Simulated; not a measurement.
`OB1CN1` + HBr → `BrB1CN1` + H₂O at 700 K and 1 bar (ligand exchange at a B–O bond).

Program: an electronic-structure code. Geometries: PBE0-D4/def2-TZVP. ΔE: electronic, gas phase. CCSD(T)/CBS is the MP2 limit (def2-TZVPP, def2-QZVPP) plus CCSD(T) − MP2 in def2-TZVPP, frozen cores. This one scheme is used for every species. For Br outer-core shells are correlated without core-valence functions, which leaves a few kJ/mol of doubt a bond. Scalar relativity is left out up to krypton. One conformer a species, not always the lowest.

```
  species  CCSD(T)/CBS energy (Eh)  H − E (kJ/mol)  S (J/(mol·K))
 `OB1CN1`               -195.15150           213.5          361.3
      HBr              -2573.91920            36.5          223.7
`BrB1CN1`              -2692.68185           174.0          380.2
      H₂O                -76.37941            80.5          218.4
```

H − E and S are ideal-gas, rigid-rotor, harmonic terms from PBE0-D4/def2-TZVP, for one conformer and one mirror image of each species. 1 Eh = 2625.50 kJ/mol, R = 8.31446 J/(mol·K).

Question: By hand: ΔE, ΔH, ΔS and ΔG.

Answer: ΔE = (-2692.68185) + (-76.37941) − (-195.15150) − (-2573.91920) = 0.00944 Eh = 24.8 kJ/mol. Δ(H − E) = 174.0 + 80.5 − 213.5 − 36.5 = 4.5, so ΔH = 29.3 kJ/mol. ΔS = 380.2 + 218.4 − 361.3 − 223.7 = 13.6 J/(mol·K). ΔG = 29.3 − 700 × (13.6)/1000 = 19.8 kJ/mol.

Question: By hand: the equilibrium constant, and the temperature at which ΔG would vanish if ΔH and ΔS stayed fixed.

Answer: log₁₀ K = −ΔG/(RT ln 10) = -1.5. ΔG = 0 at ΔH/ΔS = 2154 K, though so small a ΔS makes that figure unsure.

The number of gas molecules stays the same, so ΔS is small and ΔH decides. A doubt of 5 kJ/mol in ΔE shifts log₁₀ K by 0.4 here. Other conformers and mirror images would add mixing entropy, several J/(mol·K) or more a flexible species. These are equilibria of isolated gas molecules and say nothing of rates. Largest T1 diagnostic: 0.012 (customary marks: 0.02 for closed shells, 0.045 for open ones).

Wall-clock times of runs on species here (2 to 8 atoms): PBE0-D4/def2-TZVPP single point (4 runs), 0.2 to 2.7 s each; CCSD(T)/def2-QZVPP single point (2 runs), 1.4 to 6.5 s each; PBE0-D4/def2-TZVP relaxation (4 runs), 0.8 to 64 s each; MP2/def2-QZVPP single point (2 runs), 13 to 16 s each; CCSD(T)/def2-TZVPP single point (4 runs), 0.3 to 71 s each; PBE0-D4/def2-TZVP vibrational analysis (4 runs), 0.8 s to 1.7 min each. They ran on 2 threads of various AMD EPYC and Arm Neoverse processors (where recorded). Some hosts were shared, so the times are rough. The program was a development build.
